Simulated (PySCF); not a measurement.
H₉NSi₃, charge +2, triplet, geometry from GFN2-xTB of the parent state (a state made from the parent by changing its charge; the spin is typed, not shown lowest); PySCF with CAMB3LYP/6-31G*.

Input for PySCF:
```python
from pyscf import gto, scf, dft

mol = gto.Mole()
mol.atom = '''
    Si    0.27110912    1.68440832    0.47136613
    N    -0.00944047   -0.00368159   -0.00591325
    Si   -1.64180238   -0.53915315   -0.45935453
    Si    1.34223354   -1.15653572   -0.03014888
    H    -1.01450413    2.36433936    0.41121065
    H     0.85738604    1.56453262    1.81003307
    H     1.26892506    2.14419502   -0.50048565
    H    -1.99110681    0.35218201   -1.57048559
    H    -1.54843332   -1.95154456   -0.79918500
    H    -2.43916738   -0.23163465    0.73250835
    H     0.90430539   -2.20346445    0.89924723
    H     1.34352183   -1.64697891   -1.41209643
    H     2.53413955   -0.42529458    0.37402480
'''
mol.basis = '6-31g*'
mol.charge = 2
mol.spin = 2
mol.verbose = 4
mol.build()

mf = dft.UKS(mol)
mf.xc = 'camb3lyp'
mf.kernel()
mf.analyze()
```

It wrote (shortened):

```
PySCF version 2.14.0

[INPUT] verbose = 4
[INPUT] num. atoms = 13
[INPUT] num. electrons = 56
[INPUT] charge = 2
[INPUT] spin (= nelec alpha-beta = 2S) = 2
[INPUT] symmetry False subgroup None
[INPUT] Mole.unit = angstrom
[INPUT] Symbol           X                Y                Z      unit          X                Y                Z       unit  Magmom
[...]
nuclear repulsion = 289.701119768526
number of shells = 48
number of NR pGTOs = 216
number of NR cGTOs = 86
basis = 6-31g*
ecp = {}

******** <class 'pyscf.dft.uks.UKS'> ********
method = UKS
initial guess = minao
damping factor = 0
level_shift factor = 0
DIIS = <class 'pyscf.scf.diis.CDIIS'>
diis_start_cycle = 1
diis_space = 8
diis_damp = 0
SCF conv_tol = 1e-09
SCF conv_tol_grad = None
SCF max_cycles = 50
direct_scf = True
direct_scf_tol = 1e-13
number electrons alpha = 29  beta = 27
XC library pyscf.dft.libxc version 7.1.2
    S. Lehtola, C. Steigemann, M. J. T. Oliveira, and M. A. L. Marques,  SoftwareX 7, 1–5 (2018)
XC functionals = camb3lyp
    T. Yanai, D. P. Tew, and N. C. Handy,  Chem. Phys. Lett. 393, 51 (2004)
radial grids:
    Treutler-Ahlrichs [JCP 102, 346 (1995); DOI:10.1063/1.469408] (M4) radial grids

becke partition: Becke, JCP 88, 2547 (1988); DOI:10.1063/1.454033
pruning grids: <function nwchem_prune>
grids dens level: 3
symmetrized grids: False
atomic radii adjust function: <function treutler_atomic_radii_adjust>
small_rho_cutoff = 0
Set gradient conv threshold to 3.16228e-05
tot grids = 159720
init E= -928.460770244465

cycle= 1 E= -927.58656328934  delta_E= 0.874  |g|= 0.256  |ddm|= 2.06
cycle= 2 E= -927.646277929292  delta_E= -0.0597  |g|= 0.0835  |ddm|= 0.633
cycle= 3 E= -927.651850522389  delta_E= -0.00557  |g|= 0.0185  |ddm|= 0.142
cycle= 4 E= -927.652381598932  delta_E= -0.000531  |g|= 0.0131  |ddm|= 0.0379
cycle= 5 E= -927.652508399707  delta_E= -0.000127  |g|= 0.00462  |ddm|= 0.0165
cycle= 6 E= -927.652560132863  delta_E= -5.17e-05  |g|= 0.00145  |ddm|= 0.012
cycle= 7 E= -927.652564082488  delta_E= -3.95e-06  |g|= 0.000274  |ddm|= 0.00418
cycle= 8 E= -927.652564287887  delta_E= -2.05e-07  |g|= 0.000129  |ddm|= 0.000835
cycle= 9 E= -927.652564323852  delta_E= -3.6e-08  |g|= 6.94e-05  |ddm|= 0.000444
cycle= 10 E= -927.65256433111  delta_E= -7.26e-09  |g|= 1.79e-05  |ddm|= 0.000154
cycle= 11 E= -927.652564334056  delta_E= -2.95e-09  |g|= 1.44e-05  |ddm|= 0.000102
cycle= 12 E= -927.65256433692  delta_E= -2.86e-09  |g|= 1.32e-05  |ddm|= 0.000106
[...]
converged SCF energy = -927.652564355002  <S^2> = 2.0180091  2S+1 = 3.0119821
Total Energy =                        -927.652564355001914
[...]
spin_pop of  3 Si 3dxy      0.00076
spin_pop of  3 Si 3dyz      0.00410
spin_pop of  3 Si 3dz^2     0.00212
spin_pop of  3 Si 3dxz      0.00120
spin_pop of  3 Si 3dx2-y2    0.00108
spin_pop of  4 H 1s        0.16103
spin_pop of  4 H 2s        0.00117
spin_pop of  5 H 1s        0.10327
spin_pop of  5 H 2s        0.00052
spin_pop of  6 H 1s        0.10121
spin_pop of  6 H 2s        0.00049
spin_pop of  7 H 1s        0.10075
spin_pop of  7 H 2s        0.00049
spin_pop of  8 H 1s        0.16113
spin_pop of  8 H 2s        0.00117
spin_pop of  9 H 1s        0.10360
spin_pop of  9 H 2s        0.00051
spin_pop of  10 H 1s        0.10014
spin_pop of  10 H 2s        0.00048
spin_pop of  11 H 1s        0.10433
spin_pop of  11 H 2s        0.00053
spin_pop of  12 H 1s        0.16102
spin_pop of  12 H 2s        0.00117
 ** Mulliken Spin Density (per atom)  **
spin density of  0 Si =      0.02862
spin density of  1 N =      0.81104
spin density of  2 Si =      0.02867
spin density of  3 Si =      0.02864
spin density of  4 H =      0.16220
spin density of  5 H =      0.10379
spin density of  6 H =      0.10170
spin density of  7 H =      0.10124
spin density of  8 H =      0.16230
spin density of  9 H =      0.10412
spin density of  10 H =      0.10062
spin density of  11 H =      0.10486
spin density of  12 H =      0.16219
 ** Mulliken pop alpha/beta on meta-lowdin orthogonal AOs **
 ** Mulliken pop       alpha | beta **
In total            29.00000 | 27.00000
 ** Mulliken atomic charges   ( Nelec_alpha | Nelec_beta ) **
charge of  0Si =      0.71487  (     6.65687      6.62825 )
charge of  1N =     -0.53856  (     4.17480      3.36376 )
charge of  2Si =      0.71486  (     6.65691      6.62823 )
charge of  3Si =      0.71487  (     6.65689      6.62825 )
charge of  4H =      0.06723  (     0.54748      0.38528 )
charge of  5H =      0.03255  (     0.53562      0.43183 )
charge of  6H =      0.03148  (     0.53511      0.43341 )
charge of  7H =      0.03144  (     0.53490      0.43366 )
charge of  8H =      0.06730  (     0.54750      0.38520 )
charge of  9H =      0.03264  (     0.53574      0.43162 )
charge of  10H =      0.03102  (     0.53480      0.43418 )
charge of  11H =      0.03305  (     0.53591      0.43105 )
charge of  12H =      0.06725  (     0.54747      0.38528 )

WARN: System has nonzero charge 2; the dipole moment is origin-dependent.
Location of origin: [0. 0. 0.]

Dipole moment(X, Y, Z, Debye): -0.09222, -0.03834, -0.05552
```
